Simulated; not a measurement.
Polarisability of the uranium ion U+, [Rn] 5f3 7s2, at imaginary frequency. Method: scalar-relativistic Kohn-Sham, LB94 model potential, spin-polarised, spherical densities, finite nucleus; open shells are filled with parallel spins first (spin-orbit coupling, left out, can overturn this in heavy ions); Fermi nuclear charge, rms radius 5.8571 fm; computed with a radial shooting solver on a logarithmic mesh with Libxc functionals. Response by self-consistent Sternheimer equations with the Hartree and adiabatic LDA kernel, the relativistic mass of each level held fixed and spin-orbit coupling left out.

w (hartree)  alpha1(iw) (bohr^3)
0.00266                    66.81
0.0143                     66.52
0.0360                     64.95
0.0697                     60.41
0.118                      51.53
0.186                      39.42
0.280                      27.52
0.413                      18.37
0.605                      12.16
0.892                      7.956
1.35                       4.944
2.12                       2.782
3.59                       1.345
6.94                      0.4992
17.5                      0.1122

Static values: alpha1 = 66.82 bohr^3 (9.901 angstrom^3; uncoupled 125.0).

The run behind this took 4.2 s on one thread (processor not recorded).
